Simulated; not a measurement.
Mn2+, configuration [Ne] 3s1.5 3p6 3d5 4s0.5 (fractional occupations, a model configuration). All-electron calculation, Dirac Kohn-Sham, PBE, spin-unpolarised, spherical densities, finite nucleus; open shells fill j = l - 1/2 first; Fermi nuclear charge, rms radius 3.7057 fm. Program: a radial shooting solver on a logarithmic mesh with Libxc functionals.

Normalised radial functions P(r) = r R(r) (large component), r in bohr:

```
   r/bohr * 3p1/2, o 3p3/2, + 4p3/2 (the largest magnitude, 1.14, reaches the edge; | marks zero, & curves that meet)
 0.002646                             &
 0.003445                             &
 0.004522                             &
 0.005936                             &
 0.007791                             &
  0.01015                             &
  0.01332                             +&
  0.01748                             +&
  0.02276                             + &
  0.02988                             |+ &
  0.03921                             |+  &
  0.05147                             | +   &
  0.06702                             | +     &
  0.08797                             |  +       &
   0.1155                             |   +        &
   0.1504                             |   +         &
   0.1974                             |   +       &
   0.2591                             | +   &
     0.34                         *o +|
   0.4428              *o        +    |
   0.5812     &                +      |
   0.7628  &                    +     |
   0.9933      &                   +  |
    1.304             o*              |   +
    1.711                     &       |         +
    2.246                          &  |             +
    2.925                            &|              +
    3.839                             &          +
    5.039                             &     +
    6.562                             & +
    8.613                             &
```

3p1/2: eigenvalue -77.175 eV, 1 radial node at r = 0.310 bohr, <r> = 0.890 bohr, 90 % of the charge inside 1.37 bohr. 3p3/2: eigenvalue -75.885 eV, 1 radial node at r = 0.314 bohr, <r> = 0.899 bohr, 90 % of the charge inside 1.38 bohr. 4p3/2 (empty): eigenvalue -14.792 eV, 2 radial nodes at r = 0.305, 1.13 bohr, <r> = 3.01 bohr, 90 % of the charge inside 4.45 bohr.

Cost: the run behind this needed 0.14 s (wall time) on one thread (processor not recorded).
